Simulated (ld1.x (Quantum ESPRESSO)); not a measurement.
**Building the RRKJ potential for germanium (Ge) (LDA (PZ), fully relativistic).**

The input file (ld1.x (Quantum ESPRESSO) 7.5):

```
&input
   title='Ge', zed=32., rel=2, dft='PZ', iswitch=3,
   config='[Ar] 3d10 4s2 4p2', rel_dist='average',
   nld=5, rlderiv=1.20, eminld=-14.0, emaxld=5.0, deld=0.04
 /
 &inputp
   pseudotype=2, tm=.false., lloc=0,
   nlcc=.true., new_core_ps=.true.,
   file_pseudopw='Ge.UPF', file_wfcaegen='ae.wfc', file_wfcncgen='nc.wfc', file_beta='beta', file_chi='chi'
 /
3
3P  2  1   6.00   0.00  0.95  0.95  0.0
3D  3  2  10.00   0.00  1.10  1.10  0.0
3S  1  0   2.00   0.00  0.55  0.55  0.0
 &test
   configts(1)='3s2 3p6 3d10 4s2 4p2'
 /
```

Command:

```bash
ld1.x < Ge.in > Ge.out
```

Resulting log (shortened: banner, matrices, multipoles, cross overlaps and the repeated all-electron block are left out):

```
Program LD1 v.7.5
     --------------------------- All-electron run ----------------------------

     Ge
     dirac relativistic calculation

     atomic number is 32.00
     dft =PZ   lsd =0 sic =0 latt =0  beta=0.20 tr2=1.0E-14
     Exchange-correlation= PZ
                           (   1   1   0   0   0   0   0)
     mesh =1207 r(mesh) = 100.41023 a.u. xmin = -7.00 dx = 0.01250
     1 Ry =  13.60569312 eV, c = 137.03599908

     n l j   nl                  e(Ry)          e(Ha)          e(eV)
     Spin orbit split results
     1 0 0.5 1S 1( 2.00)      -803.9202      -401.9601    -10937.8921
     2 0 0.5 2S 1( 2.00)      -100.6122       -50.3061     -1368.8984
     2 1 0.5 2P 1( 2.00)       -89.5918       -44.7959     -1218.9591
     2 1 1.5 2P 1( 4.00)       -87.2541       -43.6271     -1187.1530
     3 0 0.5 3S 1( 2.00)       -12.3241        -6.1621      -167.6782
     3 1 0.5 3P 1( 2.00)        -8.6903        -4.3451      -118.2372
     3 1 1.5 3P 1( 4.00)        -8.3749        -4.1875      -113.9470
     3 2 1.5 3D 1( 4.00)        -2.1974        -1.0987       -29.8968
     3 2 2.5 3D 1( 6.00)        -2.1543        -1.0771       -29.3101
     4 0 0.5 4S 1( 2.00)        -0.8781        -0.4390       -11.9468
     4 1 0.5 4P 1( 0.67)        -0.3075        -0.1537        -4.1835
     4 1 1.5 4P 1( 1.33)        -0.2932        -0.1466        -3.9891
     Averaged results
     1 0     1S 1( 2.00)      -803.9202      -401.9601    -10937.8921
     2 0     2S 1( 2.00)      -100.6122       -50.3061     -1368.8984
     2 1     2P 1( 6.00)       -88.0334       -44.0167     -1197.7551
     3 0     3S 1( 2.00)       -12.3241        -6.1621      -167.6782
     3 1     3P 1( 6.00)        -8.4801        -4.2400      -115.3770
     3 2     3D 1(10.00)        -2.1715        -1.0858       -29.5448
     4 0     4S 1( 2.00)        -0.8781        -0.4390       -11.9468
     4 1     4P 1( 2.00)        -0.2980        -0.1490        -4.0539

     final scf error:  1.0E-14 reached in  29 iterations

     Etot =   -4191.991173 Ry,   -2095.995587 Ha,  -57034.945481 eV

     Ekin =    4279.226015 Ry,    2139.613007 Ha,   58221.835957 eV
     Encl =  -10122.892909 Ry,   -5061.446455 Ha, -137728.974443 eV
     Eh   =    1804.851150 Ry,     902.425575 Ha,   24556.250873 eV
     Exc  =    -153.175428 Ry,     -76.587714 Ha,   -2084.057867 eV

     normalization and overlap integrals

     s(1S/1S) =  1.000000  <r> =   0.0471  <r2> =    0.0030  r(max) =   0.0309
     s(2S/2S) =  1.000000  <r> =   0.2102  <r2> =    0.0522  r(max) =   0.1754
     s(2P/2P) =  1.000000  <r> =   0.1814  <r2> =    0.0404  r(max) =   0.1401
     s(2P/2P) =  1.000000  <r> =   0.1850  <r2> =    0.0419  r(max) =   0.1418
     s(3S/3S) =  1.000000  <r> =   0.6253  <r2> =    0.4515  r(max) =   0.5402
     s(3P/3P) =  1.000000  <r> =   0.6405  <r2> =    0.4836  r(max) =   0.5402
     s(3P/3P) =  1.000000  <r> =   0.6514  <r2> =    0.5001  r(max) =   0.5470
     s(3D/3D) =  1.000000  <r> =   0.7340  <r2> =    0.6923  r(max) =   0.5012
     s(3D/3D) =  1.000000  <r> =   0.7394  <r2> =    0.7029  r(max) =   0.5012
     s(4S/4S) =  1.000000  <r> =   2.1067  <r2> =    5.1407  r(max) =   1.7277
     s(4P/4P) =  1.000000  <r> =   2.8395  <r2> =    9.6343  r(max) =   2.1636
     s(4P/4P) =  1.000000  <r> =   2.8990  <r2> =   10.0448  r(max) =   2.2184

     ------------------------ End of All-electron run ------------------------

     --------------------- Generating NC pseudopotential ---------------------

      Generating local pot.: lloc=0, matching radius rcloc =   0.5500

      Computing core charge for nlcc:

       r > 0.28 : true rho core
      Core charge pseudized with two Bessel functions
      Integrated core pseudo-charge :  11.84

     Fully relativistic calculation: |psi|^2

     Wfc 3P LC norm =  0.99945464 SC norm =  0.00054457 missing  0.00000079

     Wfc 3P LC norm =  0.99946895 SC norm =  0.00052770 missing  0.00000336

     Wfc 3D LC norm =  0.99959970 SC norm =  0.00040020 missing  0.00000010

     Wfc 3D LC norm =  0.99960389 SC norm =  0.00038563 missing  0.00001048

      Wfc   3P  rcut= 0.960  Estimated cut-off energy=      197.33 Ry
      This function has    0 nodes for 0 < r <    0.960

      Wfc   3P  rcut= 0.960  Estimated cut-off energy=      197.07 Ry
      This function has    0 nodes for 0 < r <    0.960

      Wfc   3D  rcut= 1.088  Estimated cut-off energy=      199.00 Ry
      This function has    0 nodes for 0 < r <    1.088

      Wfc   3D  rcut= 1.088  Estimated cut-off energy=      198.95 Ry
      This function has    0 nodes for 0 < r <    1.088

     ------------------- End of pseudopotential generation -------------------

     Computing logarithmic derivative in   1.19487
     Computing logarithmic derivative in   1.19487
     Computing the partial wave expansion
       no projector for channel:   0
     R is outside the sphere for l=    1 j= 0.50
     R is outside the sphere for l=    1 j= 1.50
     R is outside the sphere for l=    2 j= 1.50
     R is outside the sphere for l=    2 j= 2.50

     ---------------------- Testing the pseudopotential ----------------------

     Ge
     dirac relativistic calculation

     atomic number is 32.00   valence charge is 22.00
     dft =PZ   lsd =0 sic =0 latt =0  beta=0.20 tr2=1.0E-14
     mesh =1207 r(mesh) = 100.41023 xmin = -7.00 dx = 0.01250

     n l  j  nl             e AE (Ry)       e PS (Ry)    De AE-PS (Ry)
     1 0 0.5 3S   1( 2.00)      -12.32412      -12.32482        0.00070
     2 1 0.5 3P   1( 2.00)       -8.69027       -8.69027       -0.00000
     2 1 1.5 3P   1( 4.00)       -8.37495       -8.37496        0.00001
     3 2 1.5 3D   1( 4.00)       -2.19737       -2.19737       -0.00000
     3 2 2.5 3D   1( 6.00)       -2.15425       -2.15427        0.00002
     2 0 0.5 4S   1( 2.00)       -0.87808       -0.88551        0.00743  !
     3 1 0.5 4P   1( 0.67)       -0.30748       -0.30826        0.00078
     3 1 1.5 4P   1( 1.33)       -0.29319       -0.29425        0.00106

     eps = 5.7E-15  iter = 18

     Etot =   -4191.991173 Ry,   -2095.995587 Ha,  -57034.945481 eV
     Etotps =  -628.585339 Ry,    -314.292670 Ha,   -8552.339227 eV

     Ekin =     317.685553 Ry,     158.842777 Ha,    4322.332148 eV
     Encl =   -1226.254786 Ry,    -613.127393 Ha,  -16684.046302 eV
     Ehrt =     488.292708 Ry,     244.146354 Ha,    6643.560745 eV
     Ecxc =    -106.738741 Ry,     -53.369370 Ha,   -1452.254553 eV
     (Ecc =     -53.941844 Ry,     -26.970922 Ha,    -733.916173 eV)
     Epseu=    -101.570075 Ry,     -50.785037 Ha,   -1381.931265 eV

     ---------------------- End of pseudopotential test ----------------------
```

A Bessel basis up to 400 Ry misses an occupied level by 0.04 Ry, so cutoffs and ghosts were not judged. ld1.x takes every shell without a wave as core, so the model core holds the 4p, 4s electrons as well and exchange and correlation see them twice. This cancels in the reference configuration, but the file is broken for other ones, and its errors say nothing about a proper core correction.

Generation and configuration tests took about 1.9 s on one core of a shared server CPU.

Transferability test of the new file with ld1.x, input:

```
&input
   title='Ge', zed=32., rel=2, dft='PZ', iswitch=2,
   config='[Ar] 3d10 4s2 4p2', rel_dist='average'
 /
 &test
   file_pseudo='Ge.UPF', nconf=8,
   configts(1)='3s2 3p6 3d10 4s2 4p2',
   configts(2)='3s2 3p6 3d10 4s2 4p1',
   configts(3)='3s2 3p6 3d10 4s2 4p0',
   configts(4)='3s2 3p6 3d10 4s1 4p0',
   configts(5)='3s2 3p6 3d10 4s2 4p1.5',
   configts(6)='3s2 3p6 3d10 4s0 4p4',
   configts(7)='3s2 3p6 3d9 4s2 4p2',
   configts(8)='3s2 3p6 3d10 4s2 4p2.3'
 /
```

```bash
ld1.x < Ge.test.in > Ge.test.out
```

Pseudopotential blocks of its output, shortened (energy terms left out):

```
     ---------------------- Testing the pseudopotential ----------------------

     n l  j  nl             e AE (Ry)       e PS (Ry)    De AE-PS (Ry)
     1 0 0.5 3S   1( 2.00)      -12.32412      -12.32482        0.00070
     2 1 0.5 3P   1( 2.00)       -8.69027       -8.69027       -0.00001
     2 1 1.5 3P   1( 4.00)       -8.37495       -8.37496        0.00001
     3 2 1.5 3D   1( 4.00)       -2.19737       -2.19737       -0.00000
     3 2 2.5 3D   1( 6.00)       -2.15425       -2.15427        0.00002
     2 0 0.5 4S   1( 2.00)       -0.87808       -0.88551        0.00743  !
     3 1 0.5 4P   1( 0.67)       -0.30748       -0.30826        0.00078
     3 1 1.5 4P   1( 1.33)       -0.29319       -0.29425        0.00106

     eps = 2.5E-16  iter = 23

     Etot =   -4191.991173 Ry,   -2095.995587 Ha,  -57034.945481 eV
     Etotps =  -628.585339 Ry,    -314.292670 Ha,   -8552.339229 eV

     ---------------------- End of pseudopotential test ----------------------

          ---------------------- Testing the pseudopotential ----------------------

     n l  j  nl             e AE (Ry)       e PS (Ry)    De AE-PS (Ry)
     1 0 0.5 3S   1( 2.00)      -12.99164      -13.00542        0.01378  !
     2 1 0.5 3P   1( 2.00)       -9.35777       -9.37081        0.01303  !
     2 1 1.5 3P   1( 4.00)       -9.04244       -9.05544        0.01300  !
     3 2 1.5 3D   1( 4.00)       -2.86314       -2.87605        0.01292  !
     3 2 2.5 3D   1( 6.00)       -2.81995       -2.83288        0.01293  !
     2 0 0.5 4S   1( 2.00)       -1.48050       -1.50639        0.02588  !
     3 1 0.5 4P   1( 0.33)       -0.85586       -0.87851        0.02265  !
     3 1 1.5 4P   1( 0.67)       -0.83725       -0.86058        0.02333  !

     eps = 6.6E-15  iter = 19

     Etot =   -4191.429738 Ry,   -2095.714869 Ha,  -57027.306762 eV
     Etotps =  -628.012362 Ry,    -314.006181 Ha,   -8544.543471 eV
     dEtot_ae =       0.561435 Ry
     dEtot_ps =       0.572978 Ry,   Delta E=      -0.011542 Ry

     ---------------------- End of pseudopotential test ----------------------

          ---------------------- Testing the pseudopotential ----------------------

     n l  j  nl             e AE (Ry)       e PS (Ry)    De AE-PS (Ry)
     1 0 0.5 3S   1( 2.00)      -13.79935      -13.82382        0.02447  !
     2 1 0.5 3P   1( 2.00)      -10.16532      -10.18900        0.02368  !
     2 1 1.5 3P   1( 4.00)       -9.84993       -9.87346        0.02354  !
     3 2 1.5 3D   1( 4.00)       -3.66667       -3.69022        0.02355  !
     3 2 2.5 3D   1( 6.00)       -3.62333       -3.64689        0.02357  !
     2 0 0.5 4S   1( 2.00)       -2.17790       -2.22840        0.05050  !
     3 1 0.5 4P   1( 0.00)       -1.49468       -1.54775        0.05308  !
     3 1 1.5 4P   1( 0.00)       -1.47126       -1.52569        0.05443  !

     eps = 9.6E-15  iter = 17

     Etot =   -4190.274423 Ry,   -2095.137211 Ha,  -57011.587896 eV
     Etotps =  -626.819595 Ry,    -313.409797 Ha,   -8528.315048 eV
     dEtot_ae =       1.716751 Ry
     dEtot_ps =       1.765745 Ry,   Delta E=      -0.048994 Ry

     ---------------------- End of pseudopotential test ----------------------

          ---------------------- Testing the pseudopotential ----------------------

     n l  j  nl             e AE (Ry)       e PS (Ry)    De AE-PS (Ry)
     1 0 0.5 3S   1( 2.00)      -14.83493      -14.87126        0.03633  !
     2 1 0.5 3P   1( 2.00)      -11.19988      -11.23556        0.03567  !
     2 1 1.5 3P   1( 4.00)      -10.88429      -10.91959        0.03530  !
     3 2 1.5 3D   1( 4.00)       -4.69080       -4.72702        0.03622  !
     3 2 2.5 3D   1( 6.00)       -4.64711       -4.68333        0.03622  !
     2 0 0.5 4S   1( 1.00)       -3.00575       -3.09149        0.08574  !
     3 1 0.5 4P   1( 0.00)       -2.25557       -2.34694        0.09137  !
     3 1 1.5 4P   1( 0.00)       -2.22626       -2.31960        0.09334  !

     eps = 8.4E-15  iter = 16

     Etot =   -4187.685939 Ry,   -2093.842970 Ha,  -56976.369783 eV
     Etotps =  -624.164435 Ry,    -312.082218 Ha,   -8492.189761 eV
     dEtot_ae =       4.305234 Ry
     dEtot_ps =       4.420904 Ry,   Delta E=      -0.115670 Ry

     ---------------------- End of pseudopotential test ----------------------

          ---------------------- Testing the pseudopotential ----------------------

     n l  j  nl             e AE (Ry)       e PS (Ry)    De AE-PS (Ry)
     1 0 0.5 3S   1( 2.00)      -12.63752      -12.64508        0.00757  !
     2 1 0.5 3P   1( 2.00)       -9.00367       -9.01052        0.00685  !
     2 1 1.5 3P   1( 4.00)       -8.68835       -8.69519        0.00684  !
     3 2 1.5 3D   1( 4.00)       -2.51015       -2.51694        0.00678  !
     3 2 2.5 3D   1( 6.00)       -2.46701       -2.47381        0.00680  !
     2 0 0.5 4S   1( 2.00)       -1.16460       -1.18075        0.01615  !
     3 1 0.5 4P   1( 0.50)       -0.56776       -0.57876        0.01100  !
     3 1 1.5 4P   1( 1.00)       -0.55136       -0.56282        0.01145  !

     eps = 3.9E-15  iter = 19

     Etot =   -4191.778775 Ry,   -2095.889388 Ha,  -57032.055655 eV
     Etotps =  -628.369936 Ry,    -314.184968 Ha,   -8549.408514 eV
     dEtot_ae =       0.212398 Ry
     dEtot_ps =       0.215404 Ry,   Delta E=      -0.003005 Ry

     ---------------------- End of pseudopotential test ----------------------

          ---------------------- Testing the pseudopotential ----------------------

     n l  j  nl             e AE (Ry)       e PS (Ry)    De AE-PS (Ry)
     1 0 0.5 3S   1( 2.00)      -12.57517      -12.57453       -0.00064
     2 1 0.5 3P   1( 2.00)       -8.94043       -8.93930       -0.00113
     2 1 1.5 3P   1( 4.00)       -8.62505       -8.62383       -0.00123
     3 2 1.5 3D   1( 4.00)       -2.44087       -2.44056       -0.00031
     3 2 2.5 3D   1( 6.00)       -2.39754       -2.39723       -0.00031
     2 0 0.5 4S   1( 0.00)       -1.01261       -1.01956        0.00696  !
     3 1 0.5 4P   1( 1.33)       -0.40375       -0.40051       -0.00324
     3 1 1.5 4P   1( 2.67)       -0.38673       -0.38364       -0.00309

     eps = 4.1E-15  iter = 24

     Etot =   -4190.789307 Ry,   -2095.394653 Ha,  -57018.593253 eV
     Etotps =  -627.366708 Ry,    -313.683354 Ha,   -8535.758903 eV
     dEtot_ae =       1.201867 Ry
     dEtot_ps =       1.218631 Ry,   Delta E=      -0.016765 Ry

     ---------------------- End of pseudopotential test ----------------------

          ---------------------- Testing the pseudopotential ----------------------

     n l  j  nl             e AE (Ry)       e PS (Ry)    De AE-PS (Ry)
     1 0 0.5 3S   1( 2.00)      -13.81351      -13.82655        0.01304  !
     2 1 0.5 3P   1( 2.00)      -10.16774      -10.17957        0.01183  !
     2 1 1.5 3P   1( 4.00)       -9.84551       -9.85800        0.01249  !
     3 2 1.5 3D   1( 3.60)       -3.62696       -3.61972       -0.00725  !
     3 2 2.5 3D   1( 5.40)       -3.58088       -3.57406       -0.00682  !
     2 0 0.5 4S   1( 2.00)       -1.68810       -1.70663        0.01854  !
     3 1 0.5 4P   1( 0.67)       -0.99846       -1.00975        0.01129  !
     3 1 1.5 4P   1( 1.33)       -0.97527       -0.98736        0.01209  !

     eps = 9.1E-15  iter = 21

     Etot =   -4189.128950 Ry,   -2094.564475 Ha,  -56996.002941 eV
     Etotps =  -625.724675 Ry,    -312.862338 Ha,   -8513.417910 eV
     dEtot_ae =       2.862224 Ry
     dEtot_ps =       2.860664 Ry,   Delta E=       0.001560 Ry

     ---------------------- End of pseudopotential test ----------------------

          ---------------------- Testing the pseudopotential ----------------------

     n l  j  nl             e AE (Ry)       e PS (Ry)    De AE-PS (Ry)
     1 0 0.5 3S   1( 2.00)      -12.15987      -12.15635       -0.00353
     2 1 0.5 3P   1( 2.00)       -8.52601       -8.52179       -0.00422
     2 1 1.5 3P   1( 4.00)       -8.21068       -8.20649       -0.00419
     3 2 1.5 3D   1( 4.00)       -2.03328       -2.02910       -0.00417
     3 2 2.5 3D   1( 6.00)       -1.99017       -1.98602       -0.00415
     2 0 0.5 4S   1( 2.00)       -0.72434       -0.72710        0.00276
     3 1 0.5 4P   1( 0.77)       -0.16813       -0.16355       -0.00458
     3 1 1.5 4P   1( 1.53)       -0.15507       -0.15068       -0.00438

     eps = 6.6E-15  iter = 22

     Etot =   -4192.059415 Ry,   -2096.029708 Ha,  -57035.873956 eV
     Etotps =  -628.653042 Ry,    -314.326521 Ha,   -8553.260364 eV
     dEtot_ae =      -0.068242 Ry
     dEtot_ps =      -0.067702 Ry,   Delta E=      -0.000540 Ry

     ---------------------- End of pseudopotential test ----------------------
```
